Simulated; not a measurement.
Values are calculated unless marked as measured or tabulated.
Ra2+, 86 electrons, occupied as [Rn] (the NIST ground configuration). Level of theory: scalar-relativistic Kohn-Sham, LDA (Slater exchange, Perdew-Wang correlation), spin-polarised, spherical densities, point nucleus (a radial shooting solver on a logarithmic mesh with Libxc functionals). Some entries of the table are withheld. Estimate them.

orbital  occ.  eigenvalue (hartree)  <r^2> (bohr^2)
1s          2             -3828.464       0.0002961
2s          2             -704.0056        0.004451
2p          6                   (1)             (2)
3s          2             -174.9651         0.02854
3p          6                   (3)         0.03015
3d         10             -115.0409         0.02503
4s          2             -43.24185          0.1335
4p          6                   (4)          0.1546
4d         10             -22.21941             (5)
4f         14             -10.48678          0.1772
5s          2              -9.37450          0.5973
5p          6              -6.32572          0.7651
5d         10              -3.00455           1.130
6s          2              -1.74799           3.098
6p          6              -1.06078           4.761

Answer. 
(1) 2p eigenvalue (hartree): -593.2081
(2) 2p <r^2> (bohr^2): 0.003898
(3) 3p eigenvalue (hartree): -143.8582
(4) 4p eigenvalue (hartree): -33.06663
(5) 4d <r^2> (bohr^2): 0.1702

Cost: the run behind this needed 0.52 s of wall time on one thread (processor not recorded).
